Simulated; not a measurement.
The actinium ion Ac56+, configuration [Ar] 3d10 4s2 4p3. Calculated with a radial shooting solver on a logarithmic mesh with Libxc functionals: scalar-relativistic Kohn-Sham, SCAN, spin-polarised, spherical densities, finite nucleus; open shells are filled with parallel spins first (spin-orbit coupling, left out, can overturn this in heavy ions); meta-GGA in the generalised Kohn-Sham scheme; Fermi nuclear charge, rms radius 5.6697 fm.

Normalised radial functions P(r) = r R(r), r in bohr:

```
   r/bohr * 3p up, o 3p down, + 3d up (the largest magnitude, 2.8, reaches the edge; | marks zero, & curves that meet)
 0.000803                             &
 0.001021                             &
 0.001298                             &
 0.001637                             &
 0.002081                             +&
 0.002645                             +&
 0.003336                             +&
  0.00424                             + &
  0.00539                             +  &
 0.006798                             +   &
 0.008642                             +    &
  0.01099                             +      &
  0.01385                             |+       &
  0.01761                             | +         &
  0.02239                             |  +          &
  0.02824                             |   +           &
   0.0359                             |      +        &
  0.04563                             |          + &
  0.05755                             |     &         +
  0.07316                         &   |                    +
  0.09226              &              |                        +
   0.1173     &                       |                          +
   0.1491  &                          |                        +
    0.188      &                      |                  +
    0.239               &             |          +
   0.3039                       &     |    +
   0.3832                           & | +
   0.4872                             &
   0.6193                             &
    0.781                             &
   0.9929                             &
```

3p up: eigenvalue -7082.6 eV, 1 radial node at r = 0.0671 bohr, <r> = 0.155 bohr, 90 % of the charge inside 0.232 bohr. 3p down: eigenvalue -7078.3 eV, 1 radial node at r = 0.0671 bohr, <r> = 0.155 bohr, 90 % of the charge inside 0.231 bohr. 3d up: eigenvalue -6292.0 eV, 0 radial nodes, <r> = 0.140 bohr, 90 % of the charge inside 0.216 bohr.

Timing: the calculation behind this needed 1.4 s of wall time on one thread (processor not recorded).
